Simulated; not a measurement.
Saddle search on CH₃BCl₃F₃Sn, closed shell by partitioned rational-function steps on PBE0-D4/def2-TZVP gradients, from this start:

B1  (0.107, -1.382, 0.011)
F2  (1.215, -1.137, 0.826)
F3  (0.483, -1.095, -1.331)
F4  (-0.483, -2.566, 0.157)
Sn5  (0.783, 1.041, -0.367)
C6  (-1.122, -0.130, 0.441)
Cl7  (-0.447, 2.156, -1.990)
Cl8  (0.989, 2.363, 1.540)
Cl9  (2.950, 0.847, -1.154)
H10  (-1.904, -0.315, -0.307)
H11  (-1.301, -0.688, 1.375)
H12  (-1.271, 0.906, 0.799)
(Å)

```csv
step,energy less the last (meV),largest force (eV/Å),curvature followed (eV/Å²)
1,26.9,0.425,-3.14
2,6.3,0.234,-3.24
3,10.2,0.562,-3.24
4,3.6,0.189,-3.23
5,4.6,0.179,-3.25
6,1.4,0.027,-3.26
7,1.3,0.149,-3.29
8,1.0,0.111,-3.33
9,0.3,0.092,-3.38
10,0.0,0.015,-3.37
```

The search ended at:

B1  (0.095, -1.366, -0.021)
F2  (1.245, -1.096, 0.748)
F3  (0.424, -1.113, -1.370)
F4  (-0.464, -2.554, 0.204)
Sn5  (0.801, 1.037, -0.327)
C6  (-1.126, -0.138, 0.441)
Cl7  (-0.387, 2.199, -1.916)
Cl8  (0.991, 2.250, 1.617)
Cl9  (2.925, 0.854, -1.147)
H10  (-1.905, -0.499, -0.234)
H11  (-1.246, -0.507, 1.462)
H12  (-1.354, 0.933, 0.541)
(Å)

Time and hardware: the run behind this (12 atoms in its input) took 47 s of wall time on one NVIDIA H100 GPU, with 4 threads of AMD EPYC 7R13. The host and GPU were shared, so the time is rough. The program was a development build.
